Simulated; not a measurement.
`[AlH2][CH2][SiH2][SeH]` + `CCF` → `CC[SeH]` + `F[SiH2][CH2][AlH2]`  (formal exchange of groups at the Se–Si bond)

Gas-phase electronic energies from the program, PBE0-D4/def2-TZVP geometries. CBS: MP2 limit from def2 TZ/QZ plus the TZ coupled-cluster correction, frozen cores. Functionals use def2-TZVPP. B3LYP here is the variant with VWN-RPA as its local correlation; programs differ in this. For Se outer-core shells are correlated without core-valence functions, which leaves a few kJ/mol of doubt a bond. Scalar relativity is left out up to krypton. Each species was taken in one conformer, which may not be the lowest. Close contacts that the SMILES don't draw, and that count in the energies: Se···Al 2.70 Å in `[AlH2][CH2][SiH2][SeH]`.

`[AlH2][CH2][SiH2][SeH]`:

Cartesian coordinates in Å:
```
Al 0.045 1.356 -0.796
C 1.177 -0.160 -0.116
Si -0.053 -0.907 1.014
Se -2.075 -0.010 0.182
H -0.244 1.431 -2.358
H -0.015 2.646 0.135
H 2.090 0.149 0.398
H 1.434 -0.837 -0.935
H -0.240 -2.380 1.051
H -0.032 -0.361 2.393
H -2.087 -0.925 -0.970
```

`CCF`:

Z-matrix (Å, degrees):
```
C
C 1 1.504
H 1 1.092 2 110.8
H 1 1.093 2 109.9 3 119.7
H 1 1.091 2 110.8 3 -120.6
F 2 1.386 1 110.1 3 60.3
H 2 1.094 1 111.6 3 179.4
H 2 1.094 1 111.6 3 -58.8
```

`CC[SeH]`:

Cartesian coordinates in Å:
```
C 0.179 0.963 -0.078
C 0.148 -0.500 -0.459
Se 0.016 -1.717 1.070
H 0.295 1.587 -0.970
H 1.007 1.176 0.600
H -0.745 1.262 0.421
H 1.074 -0.804 -0.950
H -0.672 -0.729 -1.138
H -1.303 -1.237 1.503
```

`F[SiH2][CH2][AlH2]`:

Z-matrix (Å, degrees):
```
Si
C 1 1.841
F 1 1.604 2 111.3
H 1 1.486 2 111.1 3 118.9
H 1 1.486 2 111.1 3 -118.9
Al 2 1.954 1 116.7 3 -179.8
H 2 1.097 1 107.8 3 -58.3
H 2 1.097 1 107.7 3 58.7
H 6 1.586 2 119.7 1 -89.6
H 6 1.586 2 119.7 1 91.3
```

| level | ΔE (kJ/mol) |
| --- | --- |
| revPBE-D4 | -51.5 |
| PBE0-D4 | -52.5 |
| r2SCANh-D4 | -60.6 |
| B3LYP | -78.7 |

(1) What does CCSD(T)/CBS give? (An estimate is asked.)

Largest T1 diagnostic among the species: 0.011.

Answers

(1) The program gave: -73.9 kJ/mol. The listed levels differ from it by 22.4, 21.4, 13.3, -4.8 kJ/mol.

Leaving LDA and LC-ωPBE aside and taking each functional with its dispersion term where it has one, the values, not all of them listed here, spread over 31.0 kJ/mol, from B2PLYP to PBE-D4. LDA lies +11.7 kJ/mol from PBE without D4. At CCSD(T), def2-SVP lies +17.1 kJ/mol from the extrapolated value and def2-TZVPP −1.5 kJ/mol. The D4 term adds +7.9 kJ/mol with B3LYP and +4.2 kJ/mol with PBE0; it sums over pairs of atoms, weighted by their polarisabilities, and B3LYP, whose exchange is more repulsive, gets the larger term.

CCSD(T)/CBS has its own doubt, a few kJ/mol and more with outer-core shells, so smaller differences from it don't rank the levels.

Wall-clock times of runs on species here (8 to 11 atoms): revPBE-D4/def2-TZVPP single point (4 runs), 1.3 to 3.1 s each; PBE0-D4/def2-TZVPP single point (4 runs), 1.6 to 4.3 s each; LC-wPBE/def2-TZVPP single point (2 runs), 3.3 to 3.9 s each; r2SCANh-D4/def2-TZVPP single point (4 runs), 2.7 to 8 s each; PBE0-D4/def2-TZVP relaxation (4 runs), 9.5 to 46 s each; PBE0-D4/def2-TZVP vibrational analysis (4 runs), 30 s to 3.2 min each. They ran on 2 to 4 threads of AMD EPYC 7R13 or Arm Neoverse V1 (where recorded). Some hosts were shared, so the times are rough. The program was a development build.
